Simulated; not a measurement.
Reactions of `CC#[C][SnH3]`.

Calculated with an electronic-structure code (gas phase, PBE0-D4/def2-TZVP geometries, no zero-point term in ΔE). CCSD(T)/CBS adds triple-zeta CCSD(T) − MP2 to the extrapolated MP2 energy (def2 sets, frozen cores). This one scheme is used for every species. Functionals use def2-TZVPP. Elements past krypton have def2 core potentials. For Br, Ga, Ge, Sn outer-core shells are correlated without core-valence functions, which leaves a few kJ/mol of doubt a bond. Scalar relativity is left out up to krypton. Each species was taken in one conformer, which may not be the lowest.

```csv
reaction,CCSD/CBS(def2) (kJ/mol),PBE0-D4 (kJ/mol),HF/CBS(def2) (kJ/mol),B2PLYP (kJ/mol),CCSD(T)/CBS(def2) (kJ/mol)
`CC#[C][SnH3]` + `[SH][GeH3]` → `[CH3][GeH2][SH]` + `C#[C][SnH3]`,-13,-2,-2,-7,-14
`CC#[C][SnH3]` + `N[SiH](O)F` → `N[SiH](F)[O][SnH3]` + `C#CC`,-23,-16,-24,-19,-23
`CC#[C][SnH3]` + H₂ → `C#CC` + `[SnH4]`,-3,-6,-18,-5,3
`CC#[C][SnH3]` + `BO[SiH2]N` → `N[SiH2][O][SnH3]` + `BC#CC`,62,57,67,62,61
`CC#[C][SnH3]` + `[OH][Ga]([OH])[Br]` → `C[O][Ga]([OH])[Br]` + `C#[C][SnH3]`,84,91,80,85,83
`CC#[C][SnH3]` + `N=C=O` → `O=C=[N][SnH3]` + `C#CC`,-33,-25,-44,-30,-30
`CC#[C][SnH3]` + `OC(F)(F)F` → `FC(F)(F)[O][SnH3]` + `C#CC`,-25,-18,-26,-24,-24
`CC#[C][SnH3]` + HBr → `[Br][SnH3]` + `C#CC`,-91,-90,-102,-87,-88
`CC#[C][SnH3]` + `FCS` → `FC[S][SnH3]` + `C#CC`,-41,-42,-33,-36,-41
`CC#[C][SnH3]` + `OC(O)[SiH3]` → `O[CH]([SiH3])[SnH3]` + `CC#CO`,95,81,111,96,94
```

Largest T1 diagnostic: 0.018, for `N=C=O`.

Wall-clock times of runs on species here (2 to 12 atoms): PBE0-D4/def2-TZVPP single point (25 runs), 0.05 to 11 s each on 2 to 4 threads; PBE0-D4/def2-TZVP vibrational analysis (20 runs), 0.15 s to 9.2 min each on 2 to 4 threads, plus one NVIDIA H100 GPU for one of the runs. They ran on various AMD EPYC, Arm Neoverse and Intel Xeon processors (where recorded). Some hosts and some GPUs were shared, so the times are rough. The program was a development build.
